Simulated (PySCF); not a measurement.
Al(F)2(Me)(SH2) (CH₅AlF₂S), SMILES S.[CH3][Al]([F])[F] (of its parts, which are bonded in the computed structure), neutral, multiplicity 1.

Geometry: B3LYP-D3(BJ)/def2-SVP. The structure was generated by enumeration; whether it is a known compound was not checked.

All values below come from PySCF with M06-2X/def2-TZVP.

Symmetry labels are those of the subgroup Cs that the program uses (full group Cs).

Computed valence orbital energies around the gap with their symmetry:
| orbital | symmetry | energy (eV) |
|---|---|---|
| HOMO−7 | A' | -13.50 |
| HOMO−6 | A' | -13.12 |
| HOMO−5 | A" | -12.92 |
| HOMO−4 | A" | -12.79 |
| HOMO−3 | A' | -12.28 |
| HOMO−2 | A" | -12.24 |
| HOMO−1 | A' | -10.92 |
| HOMO | A' | -9.61 |
| LUMO | A" | 0.23 |
| LUMO+1 | A' | 0.58 |
| LUMO+2 | A' | 1.36 |
| LUMO+3 | A' | 1.99 |
